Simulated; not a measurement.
## What each rung costs, and what it gives

Saddle point of CH$_{6}$FNOSi, singlet (CH₅NOSi ([NH2][C]([O])[SiH3]) + HF → CH₅NOSi ([NH][C]([OH])[SiH3]) + HF; bonds formed: H1–F7, O5–H6; bonds broken: H1–N2, H6–F7), PBE0-D4/def2-TZVP structure:

```
11
angstrom
H 1.7864 1.0721 0.0053
N 1.2449 0.0083 -0.1563
C -0.0262 0.1628 0.0371
Si -1.3266 -1.2252 -0.0960
O -0.4770 1.3390 0.3477
H 0.3687 1.9712 0.3776
F 1.7319 2.2582 0.2684
H 1.5892 -0.9067 -0.3976
H -1.9769 -1.3746 1.2255
H -0.6057 -2.4650 -0.4771
H -2.3085 -0.8402 -1.1346
```

Barriers are electronic and count from the start structure reached by relaxing down the imaginary mode.

Computed with an electronic-structure code (basis: as named in each row); correlated methods freeze the cores. B3LYP uses VWN-RPA correlation. Extrapolation: Hartree–Fock as exp(−7.88 √X), correlation as X^−2.97.

Times are rough, for one single point on 8 threads of a shared host (Intel Xeon Platinum 8259CL).

The estimate by CCSD(T) at an estimated basis limit (MP2 extrapolated from triple and quadruple zeta, plus CCSD(T) − MP2 in triple zeta) is 13.90 kcal/mol.

```
      method       basis  time (s)  barrier (kcal/mol)  method less estimate
          HF      STO-3G   under 1               18.74                  4.84
      PBE-D4      STO-3G   under 1              -17.05                -30.95
       SPW92    def2-SVP   under 1                3.23                -10.67
    B3LYP-D4       6-31G   under 1               12.15                 -1.76
      PBE-D4    def2-SVP   under 1                9.09                 -4.81
     PBE0-D4    def2-SVP   under 1               11.77                 -2.14
       SPW92  def2-TZVPP   under 1                4.52                 -9.38
      PBE-D4  def2-TZVPP         1               10.32                 -3.58
     BLYP-D4  def2-TZVPP         1               12.23                 -1.68
    B3LYP-D4  def2-TZVPP         2               13.57                 -0.34
    BHLYP-D4  def2-TZVPP         2               16.01                  2.11
     PBE0-D4  def2-TZVPP         2               12.43                 -1.47
     wB97M-V    def2-SVP         2               12.72                 -1.18
CAM-B3LYP-D4  def2-TZVPP         2               12.91                 -0.99
   r2SCAN-D4  def2-TZVPP         2               11.43                 -2.47
  r2SCAN0-D4  def2-TZVPP         2               13.06                 -0.85
     CCSD(T)    def2-SVP         3               15.51                  1.61
  RPA on PBE  def2-TZVPP         3               13.63                 -0.27
      B2PLYP  def2-TZVPP         3               14.02                  0.11
    PBE-QIDH  def2-TZVPP         3               13.68                 -0.23
      B97M-V  def2-TZVPP         4               15.20                  1.29
     wB97X-V  def2-TZVPP         4               13.70                 -0.20
     wB97M-V  def2-TZVPP         4               13.76                 -0.14
         MP2  def2-QZVPP        11               13.63                 -0.27
     CCSD(T)  def2-TZVPP        54               14.04                  0.14
```

All methods are single points on the PBE0-D4 structures; a negative value means that the method puts the saddle structure below the start.

T1 diagnostic: at most 0.016.

Labels in which every atom is bracketed show which atoms are joined, not bond orders.
